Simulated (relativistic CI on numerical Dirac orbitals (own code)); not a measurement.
**Magnetism of Pa⁴⁺, 5f, in a crystal field**

Calculated by Dirac-Coulomb-Breit CI, orbitals from a KLI potential per configuration, model QED (radiative potential, 1s self-energy scaled to tabulated hydrogen-like ionisation energies), valence Slater integrals scaled by 0.7, one configuration in a parametric crystal field (own radial code).

Field parameters in Wybourne normalisation. The field is a parameter set, without covalency.

S is read from ⟨S²⟩ = S(S + 1).

Powder χT (cm³ K mol⁻¹) by Van Vleck's formula, with temperature-independent terms:

```tsv
Field	2 K	5 K	10 K	20 K	50 K	100 K	200 K	300 K
C2v, B20 = 900, B22 = -580, B40 = 3220, B42 = -480, B44 = -1230, B60 = 900, B62 = -300, B64 = -710, B66 = 410 cm⁻¹	0.202	0.205	0.21	0.221	0.252	0.304	0.407	0.5
C2v, B20 = -2460, B22 = 1020, B40 = -840, B42 = 140, B44 = 2630, B60 = 1030, B62 = -570, B64 = 1640, B66 = -560 cm⁻¹	0.488	0.49	0.494	0.502	0.526	0.565	0.627	0.663
D3d, B20 = 5250, B40 = -6260, B43 = -690, B60 = 2330, B63 = 2010, B66 = 720 cm⁻¹	0.513	0.514	0.515	0.516	0.521	0.528	0.543	0.557
D3d, B20 = -840, B40 = -170, B43 = 3130, B60 = 2010, B63 = -850, B66 = 1580 cm⁻¹	0.21	0.214	0.22	0.231	0.266	0.324	0.435	0.528
D3h, B20 = 3850, B40 = -2520, B60 = -1380, B66 = 1400 cm⁻¹	0.52	0.52	0.521	0.524	0.53	0.541	0.562	0.584
D3h, B20 = 850, B40 = -3140, B60 = -2080, B66 = -470 cm⁻¹	0.551	0.552	0.554	0.558	0.57	0.586	0.615	0.65
```

Q: For D3d, B20 = 5250, B40 = -6260, B43 = -690, B60 = 2330, B63 = 2010, B66 = 720 cm⁻¹: what effective moment follows at 300 K?

A: μ_eff = √(8χT) = 2.11 μB. The LS value g√(J(J + 1)) of the free ion's 2F°_5/2 level is 2.54 μB.
